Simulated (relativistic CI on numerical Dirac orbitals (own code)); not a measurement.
A reference radial Dirac CI calculation of No⁵⁰⁺ gave the lowest total energy -35006.14162 Ha in 10 SCF steps, from this input:

```
atom No  Z=102  charge=50  electrons=52
nucleus A=259  rms_radius_fm=5.8989
hamiltonian dirac-coulomb  breit=on  qed=on  c_scale=1
orbitals kli  potential=per-configuration
slater_scale 1
correlation none
mixing on
grid step=0.0125 r_max=2.9
scf mixing=0.4 start=green max_iterations=150 tolerance=2e-08 node_fill=0.05
configurations
  [Kr] 4d10 4f6
end
```

One setting was then changed, and the output read:

```
SCF 1: [Kr] 4d10 4f6
 iter      energy (Ha)   residual   last orbital (Ha)
    1    -34596.331331   9.35e+00   -181.61452
    2    -34953.131020   5.12e+00   -140.46664
    3    -35094.952149   3.42e-01   -100.42442
    4    -35095.912039   2.27e-01   -102.13664
    5    -35096.143933   1.00e-02   -100.50891
    6    -35096.143727   4.68e-04   -100.44432
error: SCF of 1s2 2s2 2p6 3s2 3p6 3d10 4s2 4p6 4d10 4f6 did not converge
end: not converged
```

Problem. Which setting was changed?
A. iteration limit
B. Slater scale
C. node fill of the KLI weights
D. configuration list

Solution. A. The iteration limit 6. This setting is bad on purpose; its numbers may not be properties of the ion.
